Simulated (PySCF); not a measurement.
**Static response to an electric field**

Species: C4H9F3Si.
Atom-mapped SMILES: `[CH3:1][SiH2:2][CH2:3][C:4]([F:5])([F:6])[CH2:7][F:8]` (hydrogens: H9, H10, H11 on C1; H12, H13 on Si2; H14, H15 on C3; H16, H17 on C7)

Cartesian coordinates in Å at the GFN2-xTB level; atoms count from 1:
```xyz
17
C4H9F3Si angstrom
C      2.1697   -0.6372   -0.0873
Si     1.0118    0.2631    1.1127
C     -0.1185    1.4787    0.1574
C     -1.0385    0.8315   -0.8431
F     -0.3289    0.1846   -1.8216
F     -1.7420    1.7863   -1.5330
C     -2.0243   -0.1890   -0.2632
F     -2.4448    0.1845    0.9798
H      1.6236   -1.2320   -0.8143
H      2.7837    0.0668   -0.6429
H      2.8387   -1.3029    0.4497
H      1.7712    1.1041    2.0442
H      0.1807   -0.6909    1.8555
H     -0.7437    2.0320    0.8564
H      0.4862    2.2070   -0.3847
H     -2.9063   -0.2672   -0.9062
H     -1.5256   -1.1579   -0.1693
```

Level: wB97X-D/def2-SVPD (PySCF), static field, nuclei fixed, core orbitals frozen in the response. The polarisability tensor in these axes (au):

```
x   81.69 -3.54  2.67
y   -3.54 72.95  0.25
z    2.67  0.25 75.11
```

**Question.** What are the eigenvalues, a third of the trace, and Δα (Δα² = ½Σ(αi − αj)² over the three pairs)?

**Answer.** Principal values 71.31, 74.80 and 83.65 au; mean 76.59 au = 11.35 Å³ = 12.63 × 10⁻⁴⁰ C²·m²/J; Δα = 11.02 au (14 % of the mean).

**Question.** What is the dipole moment, and where does it point?

**Answer.** (1.04, -0.94, 0.49) D, 1.49 D in size, pointing from the negative to the positive side. Measured along this direction, the outermost atoms are F6 at the negative end and H11 at the positive end.

**Question.** How large is μ²/3kT at 250 K beside α?

**Answer.** In Gaussian units μ²/3kT = 21.34 Å³ against 11.35 Å³, a ratio of 1.88; the Debye molar polarisation (4π/3)N_A(α + μ²/3kT) is 82.5 cm³/mol, leaving out the vibrational part.

**Question.** What molar refraction does this α imply?

**Answer.** Lorentz–Lorenz: R = (4π/3)N_A α = 2.5225 cm³/(mol·Å³) × 11.35 Å³ = 28.6 cm³/mol, in the limit of long wavelengths.

**Question.** Refractivity n − 1 of an ideal gas of it at 273.15 K and 1 atm, from the electronic α?

**Answer.** N = p/kT = 2.6868 × 10¹⁹ cm⁻³, so n − 1 = 2π × N × 11.35 × 10⁻²⁴ cm³ = 1916 × 10⁻⁶ at long wavelengths, for an ideal gas.

The structure is a single GFN2-xTB conformer in the gas phase; no vibrational or solvent corrections.

Time and hardware: the TDDFT wB97X-D/def2-SVPD run behind this (17 atoms in its input) took 2.4 min (wall time) on one thread of Arm Neoverse N1, with a peak memory of 1.1 GiB. The host was shared with other jobs.
